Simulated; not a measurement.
Trend from Rf4+ to Hs4+: ionisation energy by Delta-SCF between NIST ground configurations, and size. All-electron calculation, Dirac Kohn-Sham, PBE, spin-unpolarised, spherical densities, finite nucleus; open shells are shared between the two j in proportion to 2j + 1; Fermi nuclear charge, rms radius of each element as measured or else 0.836 A^(1/3) + 0.57 fm. Program: a radial shooting solver on a logarithmic mesh with Libxc functionals.

species  configuration  IE (eV)  NIST (eV)       kind  outermost  <r> outermost (bohr)  r at 0.001 e/bohr^3 (bohr)
Rf4+         [Rn] 5f14   65.152         64     theory      6p3/2                  1.49                        3.07
Db4+     [Rn] 5f14 6d1   43.693         43     theory      6d5/2                  2.00                        3.28
Sg4+     [Rn] 5f14 6d2   45.912       47.2  semi-emp.      6d5/2                  1.93                        3.38
Bh4+     [Rn] 5f14 6d3   48.110       49.0  semi-emp.      6d5/2                  1.86                        3.42
Hs4+     [Rn] 5f14 6d4   50.286       51.2  semi-emp.      6d5/2                  1.80                        3.43

Reference values: NIST Atomic Spectra Database (exp. = measured, semi-emp. = semi-empirical, theory = theoretical value adopted there). Spin polarisation and multiplet splitting are left out, so open shells lie too high by an amount that depends on their filling. Sharing an open shell by 2j + 1 raises it above the true ground level by a part of the spin-orbit splitting, which enters the differences from NIST.

Beside tabulated values, note that spin-unpolarised runs miss the spin-polarisation part of the exchange energy of open shells.

Timing: 10 timed runs behind this took 0.2 to 0.23 s of wall time each (median 0.22 s), on one thread (processor not recorded).
